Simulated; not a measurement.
A set of 12 reactions (ligand exchange), with CCSD(T)/CBS values in kJ/mol:

```
                                                                              reaction      ΔE
                `C[SiH2][CH2][AlH2]` + `N[SiH2]CF` → `FC[SiH2][NH][AlH2]` + `C[SiH2]C`  -122.8
`[SiH3][SiH]1O[CH2][AlH]1` + `C#C[SiH2]S` → `C#C[SiH2]S[SiH3]` + `[CH2]1O[SiH2][AlH]1`   -60.4
                                          `CN[SiH2]C=O` + HCl → `O=C[SiH2]Cl` + CH₃NH₂   -40.6
                   `[SiH3][SiH]1[CH2][AlH]1` + HBr → `[SiH3]Br` + `[CH2]1[AlH][SiH2]1`   -75.2
                                 `C=[C](F)[GaH2]` + `N=CO` → `O/C=[N]/[GaH2]` + `C=CF`   -39.8
                                       `CC(C)(C)O[Si]O` + H–F → `O[Si]F` + `CC(C)(C)O`   -38.6
                     `[SiH3][SiH2][GaH2]` + `NB(F)F` → `FB(F)N[SiH3]` + `[SiH3][GaH2]`   -31.3
                              `CN([SiH2]O)[SiH2]O` + HCl → `CN([SiH2]O)[SiH2]Cl` + H₂O    -6.1
                `S[CH2][GeH2][Cl]` + `CN[SiH2]Cl` → `C[N]([SiH2]Cl)[GeH2][Cl]` + CH₃SH   -28.9
                                           `C=C(F)BCl` + `CCNC` → `CCN(C)BCl` + `C=CF`  -127.0
  `B[SiH]([SiH3])O[SiH3]` + `O[SiH2][GeH3]` → `BO[SiH2][GeH3]` + `[SiH3]O[SiH2][SiH3]`  -159.2
                                          `O[SiH]1BO1` + H₂Se → `[SeH][SiH]1BO1` + H₂O    25.7
```

Program: an electronic-structure code. Geometries: PBE0-D4/def2-TZVP. ΔE: electronic, gas phase. CCSD(T)/CBS is the MP2 limit (def2-TZVPP, def2-QZVPP) plus CCSD(T) − MP2 in def2-TZVPP, frozen cores. This one scheme is used for every species. DFT in def2-TZVPP. B3LYP here is the variant with VWN-RPA as its local correlation; programs differ in this. For Br, Ga, Ge, Se outer-core shells are correlated without core-valence functions, which leaves a few kJ/mol of doubt a bond. Scalar relativity is left out up to krypton. Each species was taken in one conformer, which may not be the lowest. Close contacts that the SMILES don't draw, and that count in the energies: Al···F 2.01 Å in `FC[SiH2][NH][AlH2]`.

Task: Give the mean, mean absolute and largest difference (level minus CCSD(T)/CBS, kJ/mol) for: B3LYP-D4, ωB97X-V, ωB97M-V, B2PLYP, PBE, HF/def2-TZVPP, MP2/def2-TZVPP, SCS-MP2/def2-TZVPP, CCSD(T)/def2-TZVPP, HF/def2-QZVPP, MP2/def2-QZVPP, SCS-MP2/def2-QZVPP, MP2/CBS(def2), CCSD/CBS(def2). (Best estimate.)

Result: The calculation gave: 
```json
{"level": "B3LYP-D4", "mean": "1.5", "mean absolute": "3.0", "largest": "5.7"}
{"level": "ωB97X-V", "mean": "1.0", "mean absolute": "2.2", "largest": "8.4"}
{"level": "ωB97M-V", "mean": "-0.4", "mean absolute": "3.2", "largest": "7.5"}
{"level": "B2PLYP", "mean": "-0.3", "mean absolute": "4.4", "largest": "-9.3"}
{"level": "PBE", "mean": "6.2", "mean absolute": "10.2", "largest": "19.8"}
{"level": "HF/def2-TZVPP", "mean": "-4.0", "mean absolute": "11.6", "largest": "-23.2"}
{"level": "MP2/def2-TZVPP", "mean": "-2.5", "mean absolute": "3.8", "largest": "-8.1"}
{"level": "SCS-MP2/def2-TZVPP", "mean": "-2.6", "mean absolute": "4.9", "largest": "-10.0"}
{"level": "CCSD(T)/def2-TZVPP", "mean": "1.1", "mean absolute": "2.6", "largest": "6.3"}
{"level": "HF/def2-QZVPP", "mean": "-4.5", "mean absolute": "12.0", "largest": "24.1"}
{"level": "MP2/def2-QZVPP", "mean": "-3.3", "mean absolute": "3.9", "largest": "-9.9"}
{"level": "SCS-MP2/def2-QZVPP", "mean": "-3.4", "mean absolute": "4.5", "largest": "-10.0"}
{"level": "MP2/CBS(def2)", "mean": "-3.6", "mean absolute": "4.3", "largest": "-10.9"}
{"level": "CCSD/CBS(def2)", "mean": "-0.3", "mean absolute": "1.6", "largest": "-4.0"}
```

The largest T1 diagnostic in the set is 0.016, for `O/C=[N]/[GaH2]` (customary mark 0.02).

CCSD(T)/CBS is a level of theory with its own doubt, and the functionals carry their triple-zeta basis error, so these figures describe this set and don't rank the functionals.

Wall times of runs on species here (2 to 17 atoms): PBE0-D4/def2-TZVPP single point (45 runs), 0.15 to 20 s each on 2 to 4 threads, plus one NVIDIA H100 GPU for 5 of the runs; CCSD(T)/def2-QZVPP single point (9 runs), 0.75 s to 9.2 min each on 2 to 4 threads, plus one NVIDIA H100 GPU for one of the runs; wB97X-V/def2-TZVPP single point (45 runs), 0.4 to 21 s each on 2 to 4 threads, plus one NVIDIA H100 GPU for 5 of the runs; wB97M-V/def2-TZVPP single point (45 runs), 0.55 to 26 s each on 2 to 4 threads, plus one NVIDIA H100 GPU for 5 of the runs; PBE0-D4/def2-TZVP relaxation (45 runs), 0.65 s to 3.1 min each on 2 to 4 threads, plus one NVIDIA H100 GPU for 5 of the runs; PBE0-D4/def2-TZVP vibrational analysis (32 runs), 0.8 s to 3.8 min each on 2 to 4 threads. They ran on various AMD EPYC, Arm Neoverse and Intel Xeon processors (where recorded). Some hosts and some GPUs were shared, so the times are rough. The program was a development build.
